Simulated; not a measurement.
Species: Dy+. Configuration: [Xe] 4f10 6s1 (the NIST ground configuration). Method: scalar-relativistic Kohn-Sham, r2SCAN, spin-polarised, spherical densities, finite nucleus; open shells are filled with parallel spins first (spin-orbit coupling, left out, can overturn this in heavy ions); meta-GGA in the generalised Kohn-Sham scheme; Fermi nuclear charge, rms radius 5.2218 fm; computed with a radial shooting solver on a logarithmic mesh with Libxc functionals.

Unscreened Slater integrals over Kohn-Sham orbitals (cm^-1). They are taken over the spin-up orbitals. Empty in this configuration: 5d.

integral    value
F0(6s,6s)   53290
F0(6s,4f)   68937
G3(6s,4f)  2466.1
F0(6s,5p)   66062
G1(6s,5p)  4917.1
F0(6s,5s)   67064
G0(6s,5s)  2564.2
F0(6s,5d)   59228
G2(6s,5d)   21170
F0(4f,4f)  243270
F2(4f,4f)  112660
F4(4f,4f)   70145
F6(4f,4f)   50318
F0(4f,5p)  154600
F2(4f,5p)   53222
G2(4f,5p)   29076
G4(4f,5p)   22013
F0(4f,5s)  175180
G3(4f,5s)   33803
F0(4f,5d)   95944
F2(4f,5d)   20931
F4(4f,5d)  9951.5
G1(4f,5d)   11026
G3(4f,5d)  8181.9
G5(4f,5d)  6053.1
F0(5p,5p)  129380
F2(5p,5p)   69374
F0(5p,5s)  139230
G1(5p,5s)   92542
F0(5p,5d)   89346
F2(5p,5d)   38217
G1(5p,5d)   42287
G3(5p,5d)   25608
F0(5s,5s)  152300
F0(5s,5d)   92234
G2(5s,5d)   24782
F0(5d,5d)   72036
F2(5d,5d)   35299
F4(5d,5d)   22562

Derived for the open shells (J is the average intra-shell exchange parameter used in DFT+U). 4f: F4/F2 = 0.623, F6/F2 = 0.447, J = (286 F2 + 195 F4 + 250 F6)/6435 = 9088 cm^-1.

The run behind this took 0.39 s of wall time on one thread (processor not recorded).
